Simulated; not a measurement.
Consider the cleavage of the B–Si bond: `C[SiH2]B(O)O` + `O=C/C=C\O` → `O[B-]1(O)OC=CC=[O+]1` + `C[SiH3]`.

Isolated molecules relaxed with PBE0-D4/def2-TZVP; ΔE leaves out vibrations. CBS: MP2 limit from def2 TZ/QZ plus the TZ coupled-cluster correction, frozen cores. This one scheme is used for every species. Functionals use def2-TZVPP. B3LYP here is the variant with VWN-RPA as its local correlation; programs differ in this. One conformer a species, not always the lowest.

`C[SiH2]B(O)O`:

Cartesian coordinates in Å:
```
C -0.213 0.361 1.755
Si 0.807 0.222 0.181
B -0.325 -0.399 -1.403
O -1.655 -0.669 -1.279
O 0.173 -0.579 -2.657
H 0.400 0.694 2.594
H -0.649 -0.604 2.026
H -1.026 1.082 1.633
H 1.938 -0.727 0.401
H 1.431 1.544 -0.128
H -1.990 -0.538 -0.391
H 1.109 -0.386 -2.732
```

`O=C/C=C\O`:

```xyz
9

O    -0.346    0.552    1.636
C     0.155   -0.464    1.144
C     0.320   -0.656   -0.261
C    -0.094    0.328   -1.106
O    -0.636    1.445   -0.701
H     0.495   -1.269    1.817
H     0.763   -1.562   -0.648
H     0.002    0.248   -2.186
H    -0.659    1.378    0.306
```

`O[B-]1(O)OC=CC=[O+]1`:

Cartesian coordinates in Å:
```
O -0.676 -1.065 -1.584
B -0.155 0.139 -1.069
O 0.053 1.241 -1.913
O -1.076 0.674 0.050
C -0.879 0.419 1.274
C 0.254 -0.207 1.764
C 1.262 -0.486 0.857
O 1.169 -0.287 -0.390
H -1.369 -0.898 -2.225
H 0.478 0.979 -2.730
H -1.667 0.754 1.951
H 0.382 -0.390 2.819
H 2.224 -0.873 1.195
```

`C[SiH3]`:

```xyz
8

C    -0.986    0.057   -0.011
Si    0.882   -0.051    0.010
H    -1.397   -0.494   -0.859
H    -1.313    1.096   -0.090
H    -1.408   -0.363    0.904
H     1.325   -1.468    0.114
H     1.440    0.698    1.168
H     1.456    0.525   -1.237
```

```json
{"level": "B3LYP-D4", "ΔE (kJ/mol)": "-115.4", "difference from CCSD(T)/CBS": "2.4"}
{"level": "ωB97X-V", "ΔE (kJ/mol)": "-120.2", "difference from CCSD(T)/CBS": "-2.4"}
{"level": "PBE", "ΔE (kJ/mol)": "-92.2", "difference from CCSD(T)/CBS": "25.6"}
{"level": "PBE0", "ΔE (kJ/mol)": "-108.1", "difference from CCSD(T)/CBS": "9.7"}
{"level": "MP2/def2-TZVPP", "ΔE (kJ/mol)": "-125.0", "difference from CCSD(T)/CBS": "-7.2"}
{"level": "CCSD/def2-TZVPP", "ΔE (kJ/mol)": "-125.5", "difference from CCSD(T)/CBS": "-7.7"}
{"level": "CCSD(T)/def2-TZVPP", "ΔE (kJ/mol)": "-122.6", "difference from CCSD(T)/CBS": "-4.8"}
{"level": "HF/def2-QZVPP", "ΔE (kJ/mol)": "-141.7", "difference from CCSD(T)/CBS": "-23.9"}
{"level": "MP2/CBS(def2)", "ΔE (kJ/mol)": "-120.2", "difference from CCSD(T)/CBS": "-2.4"}
{"level": "CCSD/CBS(def2)", "ΔE (kJ/mol)": "-120.8", "difference from CCSD(T)/CBS": "-3.0"}
{"level": "CCSD(T)/CBS", "ΔE (kJ/mol)": "-117.8", "difference from CCSD(T)/CBS": "0"}
```

Largest T1 diagnostic among the species: 0.018.

From PBE to PBE0 (25 % exact exchange), in def2-TZVPP and without D4, ΔE moves by −15.9 kJ/mol. In def2-TZVPP, CCSD(T) changes the Hartree–Fock value by +20.0 kJ/mol (the triples alone add +3.0 kJ/mol) and MP2 changes it by +17.6 kJ/mol.

CCSD(T)/CBS has its own doubt, a few kJ/mol and more with outer-core shells, so smaller differences from it don't rank the levels.

Wall times of runs on species here (8 to 13 atoms): PBE0-D4/def2-TZVPP single point (4 runs), 0.7 to 6.5 s each on 2 to 4 threads, plus one NVIDIA H100 GPU for one of the runs; B3LYP-D4/def2-TZVPP single point (4 runs), 0.9 to 10 s each on 2 to 4 threads, plus one NVIDIA H100 GPU for one of the runs; wB97X-V/def2-TZVPP single point (4 runs), 2.1 to 9 s each on 2 to 4 threads, plus one NVIDIA H100 GPU for one of the runs; PBE0-D4/def2-TZVP relaxation (4 runs), 2.9 s to 2.2 min each on 2 to 4 threads, plus one NVIDIA H100 GPU for one of the runs; CCSD(T)/def2-TZVPP single point (4 runs), 3.9 s to 3.6 min each on 2 to 4 threads, plus one NVIDIA H100 GPU for one of the runs; PBE0-D4/def2-TZVP vibrational analysis (2 runs), 18 to 84 s each on 2 to 4 threads. They ran on various AMD EPYC and Arm Neoverse processors (where recorded). Some hosts and some GPUs were shared, so the times are rough. The program was a development build.
